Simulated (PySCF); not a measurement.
These 3 structures share the formula C7H16O. Method used: PBE0-D3(BJ)/def2-SVP geometry optimisation, gas phase (PySCF). Energies are electronic, without zero-point or thermal terms, for one conformer each. No frequencies were run at this level. Point groups hold within 0.08 Å.

Question: Rank from lowest to highest electronic energy at this level (kcal/mol).
A. `[CH3:1][CH:2]([CH3:3])[CH2:4][CH2:5][CH2:6][CH2:7][OH:8]` with C1–C2–C4–C5 62°, C2–C4–C5–C6 176°, C4–C5–C6–C7 179°, C5–C6–C7–O8 177°, C6–C7–O8–H 60° (5-methyl-1-hexanol)
B. `[CH3:1][CH2:2][C@H:3]([OH:4])[C:5]([CH3:6])([CH3:7])[CH3:8]` with C1–C2–C3–O4 -59°, C2–C3–O4–H -58° (2,2-dimethyl-3-pentanol)
C. `[CH3:1][CH2:2][C:3]([CH3:4])([CH3:5])[CH2:6][CH2:7][OH:8]` with C1–C2–C3–C4 -178°, C2–C3–C6–C7 -57°, C3–C6–C7–O8 178°, C6–C7–O8–H 58°

Answer: B (0.0), A (4.8), C (5.2).

Neighbours under 2.5 kcal/mol apart (CC(C)CCCCO and CCC(C)(C)CCO) can change places with a better method, another conformer or zero-point energy.

```csv
SMILES,E (Eh),E rel (kcal/mol),dipole (D),point group,"A, B, C (MHz)"
CC[C@H](O)C(C)(C)C,-350.95454,0.0,1.52,C1,"2898, 1370, 1212"
CC(C)CCCCO,-350.94682,4.8,1.61,C1,"5901, 626.5, 589.8"
CCC(C)(C)CCO,-350.94630,5.2,1.58,C1,"2416, 1323, 1096"
```

Q: As an exercise, what shares would exp(−E/RT) give at 500 K from these electronic energies alone (no entropy, no degeneracies)?

A: RT = 0.994 kcal/mol: CC[C@H](O)C(C)(C)C 98.7 %, CC(C)CCCCO 0.8 %, CCC(C)(C)CCO 0.5 %.

Cost: 3 timed runs behind this (PBE0-D3(BJ)/def2-SVP geometry optimisation; inputs of 24 atoms) took 38 to 80 s of wall time each, on one thread of AMD EPYC 9R45 (where recorded). Some hosts were shared, so the times are rough.
